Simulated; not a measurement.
Polarisability of neutral nobelium, [Rn] 5f14 7s2, at imaginary frequency. Calculated with a radial shooting solver on a logarithmic mesh with Libxc functionals: scalar-relativistic Kohn-Sham, LB94 model potential, spin-unpolarised, spherical densities, finite nucleus; Fermi nuclear charge, rms radius 5.9 fm (estimated from 0.836 A^(1/3) + 0.57 fm). Response by self-consistent Sternheimer equations with the Hartree and adiabatic LDA kernel, the relativistic mass of each level held fixed and spin-orbit coupling left out.

w (hartree),alpha1(iw) (bohr^3),alpha2(iw) (bohr^5)
0.00266,72.81,1213
0.0143,72.41,1204
0.0360,70.22,1161
0.0697,64.07,1041
0.118,52.81,834.6
0.186,38.80,594.0
0.280,26.19,384.6
0.413,17.06,232.6
0.605,11.13,133.7
0.892,7.328,73.50
1.35,4.731,38.47
2.12,2.834,18.64
3.59,1.461,7.811
6.94,0.5674,2.491
17.5,0.1263,0.4536

Static values: alpha1 = 72.83 bohr^3 (10.79 angstrom^3; uncoupled 125.0), alpha2 = 1213 bohr^5, alpha3 = 19240 bohr^7. C6 = 859.6, C8 = 65850, triple-dipole C9 = 43350 atomic units. One-pole (London) frequency 4 C6 / (3 alpha1^2) = 0.216 hartree, against 0.286 for minus the highest occupied eigenvalue. Recommended static value: 110 bohr^3 (Schwerdtfeger and Nagle, 2023 table).

Cost: the calculation behind this took 1.4 s (wall time) on one thread (processor not recorded).
